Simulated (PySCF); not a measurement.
F2Ge, charge +1, doublet, geometry from GFN2-xTB (a state made from the parent by changing its charge; the spin is typed, not shown lowest). Base run: R2SCAN/cc-pVDZ (PySCF).

Input for PySCF:
```python
from pyscf import gto, scf, dft

mol = gto.M(
    atom='''
Ge    0.009689   -0.006771    0.301893
F     0.795187    1.454606   -0.530416
F    -0.829637   -1.430529   -0.542983
''',
    basis='cc-pvdz',
    charge=1,
    spin=1,
    verbose=4,
)

mf = dft.UKS(mol)
mf.xc = 'r2scan'
mf.kernel()
```

Each row names what was changed in the base input (with any setting that the change needs).

| change | ΔE vs base (kcal/mol) | <S^2> | SCF cycles | outcome |
|---|---|---|---|---|
| base | 0.000 | 0.760 | 12 | converged |
| charge = 3; multiplicity = 2 | - | - | 21 | not converged |
| charge = 1; multiplicity = 6 | - | - | 50 | not converged |
| charge = 1; multiplicity = 4 | - | - | 22 | not converged |
| reference = restricted open-shell | 1.53 | 0.750 | 11 | converged |
| charge = 1; multiplicity = 4; reference = restricted open-shell | - | - | 50 | not converged |
| charge = 2; multiplicity = 3 | - | - | 20 | not converged |
| charge = 2; multiplicity = 1 | (withheld) | 0.000 | 11 | converged |
| charge = 0; multiplicity = 1 | -254.8 | 0.000 | 11 | converged |

**Question.** Fill in the missing entries.

**Answer.** 
- charge = 2; multiplicity = 1, ΔE vs base (kcal/mol): 470.2

Open shells are given as the SCF converged; they aren't shown to be the lowest states, and a large step between rows can be another state.

All states are at the same geometry, so the differences are vertical. Another spin state of an ion may lie lower. Anions depend strongly on diffuse functions, and one that lies above the neutral species isn't bound at this level. A row whose <S^2> is well above S(S+1) is a mixture of spin states.
